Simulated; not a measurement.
`C=[CH][Al]([CH3])[SiH3]` + `CC1(F)C=C1` → `CC1(F)C=C1[SiH3]` + `C=[CH][AlH][CH3]`  (formal exchange of groups at the Si–Al bond)

Computed with an electronic-structure code on PBE0-D4/def2-TZVP structures; ΔE is electronic, products minus reactants. CCSD(T)/CBS adds triple-zeta CCSD(T) − MP2 to the extrapolated MP2 energy (def2 sets, frozen cores). Functionals use def2-TZVPP. B3LYP here is the variant with VWN-RPA as its local correlation; programs differ in this. Each species was taken in one conformer, which may not be the lowest.

`C=[CH][Al]([CH3])[SiH3]`:

Z-matrix (Å, degrees):
```
C
Al 1 1.954
H 1 1.092 2 113.5
H 1 1.096 2 110.5 3 121.2
H 1 1.096 2 110.6 3 -121.3
C 2 1.945 1 120.8 3 179.4
Si 2 2.465 1 123.1 3 -0.6
C 6 1.336 2 120.7 1 -180.0
H 6 1.091 2 122.9 1 0.0
H 7 1.494 2 112.0 1 -120.6
H 7 1.494 2 111.9 1 120.3
H 7 1.492 2 112.8 1 -0.1
H 8 1.089 6 123.1 2 180.0
H 8 1.089 6 121.8 2 0.0
```

`CC1(F)C=C1`:

Z-matrix (Å, degrees):
```
C
C 1 1.498
H 1 1.090 2 110.4
H 1 1.092 2 110.4 3 -120.3
H 1 1.092 2 110.4 3 120.3
F 2 1.398 1 108.4 3 180.0
C 2 1.462 1 126.8 3 33.7
C 2 1.462 1 126.8 3 -33.8
H 7 1.078 2 147.4 1 70.4
H 8 1.078 2 147.4 1 -70.4
```

`CC1(F)C=C1[SiH3]`:

Z-matrix (Å, degrees):
```
C
C 1 1.497
H 1 1.092 2 110.4
H 1 1.090 2 110.4 3 -120.3
H 1 1.093 2 110.5 3 119.4
F 2 1.395 1 108.8 3 -58.8
C 2 1.448 1 127.1 3 153.2
C 2 1.483 1 125.9 3 85.7
H 7 1.079 2 147.9 1 72.0
Si 8 1.843 2 146.6 1 -69.3
H 10 1.484 8 110.2 2 -178.9
H 10 1.483 8 109.0 2 -58.1
H 10 1.485 8 108.8 2 60.8
```

`C=[CH][AlH][CH3]`:

```xyz
11

C     1.616   -0.287   -1.010
C     0.758    0.733   -1.114
Al   -0.823    0.824    0.016
C    -1.133   -0.610    1.306
H     1.462   -1.095   -0.296
H     2.511   -0.375   -1.623
H     0.999    1.494   -1.857
H    -1.827    2.051   -0.127
H    -0.295   -0.705    2.004
H    -2.039   -0.451    1.896
H    -1.230   -1.579    0.804
```

```json
{"level": "PBE-D4", "ΔE (kJ/mol)": "-2.4"}
{"level": "B3LYP-D4", "ΔE (kJ/mol)": "-16.5"}
```

What does CCSD(T)/CBS give? (An estimate is asked.)

Computed: -14.4 kJ/mol. The listed levels differ from it by 12.0, -2.1 kJ/mol.

Largest T1 diagnostic among the species: 0.012.

CCSD(T)/CBS has its own doubt, a few kJ/mol and more with outer-core shells, so smaller differences from it don't rank the levels.

Wall times of runs on species here (10 to 14 atoms): PBE-D4/def2-TZVPP single point (4 runs), 1.9 to 3.8 s each on 2 to 4 threads; PBE0-D4/def2-TZVPP single point (4 runs), 2 to 4.8 s each on 2 to 4 threads; B3LYP-D4/def2-TZVPP single point (4 runs), 3.2 to 7 s each on 2 to 4 threads; PBE0-D4/def2-TZVP relaxation (4 runs), 17 to 48 s each on 2 to 4 threads; PBE0-D4/def2-TZVP vibrational analysis (2 runs), 2.9 to 3.4 min each on 2 threads; CCSD(T)/def2-TZVPP single point (4 runs), 32 s to 13 min each on 2 to 4 threads. They ran on Arm Neoverse V1 or Intel Xeon at 2.6 GHz (where recorded). Some hosts were shared, so the times are rough. The program was a development build.
